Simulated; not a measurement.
Spin states of [MgCl]+ ([Mg+][Cl]). Each multiplicity (1, 3) was relaxed separately, from its own r2SCANh/def2-TZVP geometry; that of the singlet:

```xyz
2

Mg    -0.6171    -0.6065    -0.6008
Cl     0.6171     0.6065     0.6008
```

Charge 1. Energies are electronic, without zero-point terms. Only these multiplicities were tried. The multiplicity alone is fixed; the spatial state is the one that the search reached.

Task: What spin state does frozen-core CCSD(T)/def2-TZVP (restricted for the singlet, unrestricted otherwise) prefer here?

Result: Singlet < triplet. The singlet lies lowest; the triplet follows 60.6 kcal/mol above it.

```tsv
state	ΔE (kcal/mol)	<S²> of the reference	point group	bonding	Hessian
singlet	0.0	0.00	C∞v	same bonds	minimum
triplet	60.6	2.01	C∞v	same bonds	minimum
```

- singlet: Bonds (Å): Mg1–Cl2 2.118.
- triplet: Bonds (Å): Mg1–Cl2 2.727.

Frozen core orbitals: 6, fewer than the noble-gas cores hold.
